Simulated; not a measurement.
Reactions of C$_{2}$H$_{6}$F$_{2}$OSi, SMILES `C[SiH2]OC(F)F`.

Calculated with an electronic-structure code (gas phase, PBE0-D4/def2-TZVP geometries, no zero-point term in ΔE). CCSD(T)/CBS is the MP2 limit (def2-TZVPP, def2-QZVPP) plus CCSD(T) − MP2 in def2-TZVPP, frozen cores. This one scheme is used for every species, atoms too. Functionals use def2-TZVPP. No spin–orbit coupling; open shells (•) take unrestricted orbitals. Spin–orbit coupling would lower the free atoms: a little for C, F, O, Si. For Br outer-core shells are correlated without core-valence functions, so the limit isn't a true one: a few kJ/mol of doubt a bond, and 10 to 20 or more in all where bonds break to atoms. Scalar relativity is left out up to krypton. One conformer a species, not always the lowest.

| reaction | CCSD(T)/CBS(def2) (eV) |
| --- | --- |
| `C[SiH2]OC(F)F` → 2 C• + 2 F• + 6 H• + O• + Si• | ? |
| `C[SiH2]OC(F)F` + HBr → `FC(F)Br` + `C[SiH2]O` | ? |
| `C[SiH2]OC(F)F` → `FC(F)O[SiH3]` + `[CH2]` (triplet) | 5.01 |
| `C[SiH2]OC(F)F` + `CCS` → `CCS[SiH2]C` + `OC(F)F` | ? |
| `C[SiH2]OC(F)F` + `CN[SiH3]` → `CN(C)[SiH3]` + `FC(F)O[SiH3]` | 0.78 |
| `C[SiH2]OC(F)F` + `BN` → `BN[SiH2]C` + `OC(F)F` | 0.44 |
| `C[SiH2]OC(F)F` + `[NH2][ZnH]` → `C[SiH2][Zn][NH2]` + `OC(F)F` | 0.67 |
| `C[SiH2]OC(F)F` → `OC(F)F` + `C[SiH]` | 3.33 |
| `C[SiH2]OC(F)F` + `B1CN[SiH2]1` → `CN1CB[SiH2]1` + `FC(F)O[SiH3]` | 0.73 |
| `C[SiH2]OC(F)F` + `BO` → `BO[SiH2]C` + `OC(F)F` | -0.04 |

Task: Fill in the missing values. (Estimate.)

Result: Computed: `C[SiH2]OC(F)F` → 2 C• + 2 F• + 6 H• + O• + Si•: +47.18 eV; `C[SiH2]OC(F)F` + HBr → `FC(F)Br` + `C[SiH2]O`: +0.39 eV; `C[SiH2]OC(F)F` + `CCS` → `CCS[SiH2]C` + `OC(F)F`: +0.27 eV.

Largest T1 diagnostic: 0.016, for `[NH2][ZnH]`.

Wall-clock times of runs on species here (2 to 15 atoms): PBE0-D4/def2-TZVPP single point (20 runs), 0.5 to 7.5 s each on 2 to 4 threads, plus one NVIDIA H100 GPU for one of the runs; PBE0-D4/def2-TZVP vibrational analysis (17 runs), 1.9 s to 4.9 min each on 2 to 4 threads. They ran on various AMD EPYC, Arm Neoverse and Intel Xeon processors (where recorded). Some hosts and some GPUs were shared with other jobs. The program was a development build.
